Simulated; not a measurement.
Es35+, 64 electrons, occupied as [Kr] 4d10 4f14 5s2 5p2. All-electron calculation, Dirac Kohn-Sham, exchange-only PBE, spin-unpolarised, spherical densities, finite nucleus; open shells fill j = l - 1/2 first; Fermi nuclear charge, rms radius 5.85 fm (estimated from 0.836 A^(1/3) + 0.57 fm). Program: a radial shooting solver on a logarithmic mesh with Libxc functionals.

Radial electron density D(r) = 4 pi r^2 rho(r):

```
   r/bohr * D(r) (the largest magnitude, 194, reaches the edge; | marks zero)
 0.002131 |                     *
 0.002422 |                        *
 0.002775 |                            *
 0.003154 |                               *
 0.003585 |                                  *
 0.004074 |                                     *
 0.004668 |                                       *
 0.005305 |                                          *
 0.006029 |                                           *
 0.006853 |                                            *
 0.007851 |                                             *
 0.008923 |                                            *
  0.01014 |                                           *
  0.01153 |                                         *
  0.01321 |                                        *
  0.01501 |                                       *
  0.01706 |                                      *
  0.01954 |                                        *
  0.02221 |                                          *
  0.02525 |                                              *
  0.02869 |                                                  *
  0.03287 |                                                     *
  0.03736 |                                                      *
  0.04246 |                                                     *
  0.04826 |                                                  *
  0.05529 |                                              *
  0.06284 |                                            *
  0.07142 |                                            *
  0.08183 |                                               *
    0.093 |                                                   *
   0.1057 |                                                     *
   0.1201 |                                                   *
   0.1376 |                                             *
   0.1564 |                                      *
   0.1778 |                                  *
   0.2021 |                                  *
   0.2315 |                                    *
   0.2631 |                                      *
   0.2991 |                                   *
   0.3399 |                             *
   0.3894 |                    *
   0.4426 |             *
    0.503 |        *
   0.5763 |    *
    0.655 |  *
   0.7444 |*
   0.8461 |*
   0.9694 *
    1.102 *
    1.252 *
    1.423 *
```

D(r) has 4 maxima, at r = 0.00760, 0.0377, 0.107, 0.261 bohr, and minima at 0.0163, 0.0665, 0.191 bohr, inside which lie 2.12, 10.75, 30.58 electrons.

Cost: the run behind this took 0.13 s of wall time on one thread (processor not recorded).
